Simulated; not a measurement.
Cartesian coordinates (Å):
```xyz
21

Si     0.5308    -0.0247    -0.0571
Si     0.3636    -2.3423    -1.7376
Si    -1.4801    -0.1874    -2.0952
Si    -1.6596    -1.8532     0.2208
O      1.3161    -1.2605    -0.8853
O     -0.4046     0.7509    -1.2208
O     -0.5712    -0.8066     0.9416
O     -2.4436    -0.9491    -0.9540
O     -0.7236    -2.9615    -0.6215
O     -0.5547    -1.4057    -2.7823
H      1.1379    -3.3789    -2.4235
H     -2.2482     0.5768    -3.0803
H     -2.5782    -2.4818     1.1721
C      1.6649     1.1243     0.8409
C      0.9286     2.3340     1.3463
C      0.5980     2.5537     2.6216
H      2.4676     1.4043     0.1365
H      2.1297     0.5586     1.6652
H      0.6173     3.0543     0.5809
H      0.8744     1.8520     3.4152
H      0.0350     3.4427     2.9169
```
Charge 0, spin multiplicity 1.

**Question.** Estimate the HOMO–LUMO gap, dipole moment, LUMO, HOMO and total energy that the program with CAM-B3LYP-D3(BJ)/def2-SVP // B3LYP-D3(BJ)/def2-SVP returns for this input.

**Answer.** 
```json
{
 "HOMO–LUMO gap": "10.08 eV",
 "dipole_moment": "0.83 D",
 "LUMO": "1.36 eV",
 "HOMO": "-8.72 eV",
 "total_energy": "-47022.63 eV"
}
```
